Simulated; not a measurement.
Q: Po+, configuration [Xe] 4f14 5d10 6s1.75 6p3.25 (fractional occupations, a model configuration). All-electron calculation, Dirac Kohn-Sham, BP86, spin-unpolarised, spherical densities, finite nucleus; open shells fill j = l - 1/2 first; Fermi nuclear charge, rms radius 5.5628 fm. Program: a radial shooting solver on a logarithmic mesh with Libxc functionals.

Spin-orbit splittings of the eigenvalues, e(l+1/2) - e(l-1/2), with zeta = 2 splitting/(2l+1) and mean radii in bohr:

shell  occ.  splitting (eV)  zeta (eV)  <r> j=l-1/2  <r> j=l+1/2
2p        6            2457       1638      0.05291      0.06208
3p        6               ?          ?       0.1587       0.1754
3d       10           116.6      46.62       0.1521       0.1571
4p        6           136.9      91.29       0.3704       0.4052
4d       10           25.55      10.22       0.4079       0.4189
4f       14           5.978      1.708       0.4261       0.4321
5p        6           27.17      18.11       0.8592       0.9468
5d       10           3.449      1.380        1.151        1.191
6p     3.25           2.794      1.863        2.412        2.716

Estimate the 3p splitting.

A: 552.0 eV (zeta = 368.0 eV).

Run time: the run behind this needed 0.24 s on one thread of Arm Neoverse N1. The host was shared with other jobs.
